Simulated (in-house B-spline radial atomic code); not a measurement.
Checks on a self-consistent run for U8+, [Xe] 4f14 5d10 6s2 (6p1/2)2 (6p3/2)2. Computed with a radial B-spline atomic code at the basis-set limit: Dirac-Hartree-Fock, average of the jj configuration, Fermi nucleus of rms radius 5.8571 fm.

```
orbital  q       ε (Eh)     <1/r>         <r²>  small-component weight
  1s1/2  2  -4283.07440   122.409  0.000262033                 0.12726
  2s1/2  2   -810.14891   30.9585   0.00385786                0.030013
  2p1/2  2   -780.38285   30.8794   0.00266444                0.030128
  2p3/2  4   -639.58197   22.7755    0.0038265                0.025491
  3s1/2  2   -210.64463   11.2782    0.0249103                0.010321
  3p1/2  2   -197.13994    11.175    0.0224239                0.010266
  3p3/2  4   -164.35940   9.04179    0.0285129               0.0089199
  3d3/2  4   -143.05381   8.92455     0.021461               0.0087746
  3d5/2  6   -136.45446   8.49284    0.0230827               0.0084339
  4s1/2  2    -58.33813   4.82188     0.115495               0.0037212
  4p1/2  2    -52.21219   4.71131     0.115361               0.0036221
  4p3/2  4    -43.54738   4.00167     0.141846               0.0031401
  4d3/2  4    -33.74264   3.81557     0.141451               0.0029201
  4d5/2  6    -32.13660   3.66508     0.149962                0.002795
  4f5/2  6    -19.20819   3.38521     0.144167               0.0024317
  4f7/2  8    -18.79466   3.32887     0.148377               0.0023803
  5s1/2  2    -16.54000   2.12087     0.499668               0.0011668
  5p1/2  2    -14.06260   2.01532     0.541468               0.0010818
  5p3/2  4    -11.98438   1.75884     0.661995               0.0009198
  5d3/2  4     -8.18291   1.55245     0.821274              0.00074492
  5d5/2  6     -7.85605   1.49981     0.866939              0.00070889
  6s1/2  2     -5.58015  0.970246      2.11095              0.00034155
  6p1/2  2     -4.72858  0.896499      2.43609              0.00030023
  6p3/2  2     -4.26117  0.804582      2.90967              0.00025866
```

Electron-electron repulsion V_ee = 9662.7021 hartree.

What total energy follows from the eigenvalues?

The eigenvalues count the repulsion twice, so E = Σqε - V_ee = -18376.326 - 9662.702 = -28039.028 hartree; the run printed -28039.028.

Does the Dirac virial theorem hold?

For a point nucleus E = -2c²Σq·w, with w the small-component weight. Here Σq·w = 0.74586 and c = 137.0360, so the ratio E/(-2c²Σq·w) is 1.000933; the finite nucleus accounts for the departure from 1.

What diamagnetic shielding (Lamb formula) and susceptibility (Langevin formula) do the radii give?

σ = (α²/3)Σq<1/r> = 782.45/(3·137.036²) = 13889 ppm, and χ = -0.79199×10⁻⁶·Σq<r²> = -26.25×10⁻⁶ cm³/mol with Σq<r²> = 33.139 bohr². Both are non-relativistic formulas without the paramagnetism of open shells; for so heavy an element the full relativistic shielding is larger by tens of per cent.

Timing: the calculation behind this needed 1.5 s of wall time on one thread (processor not recorded).
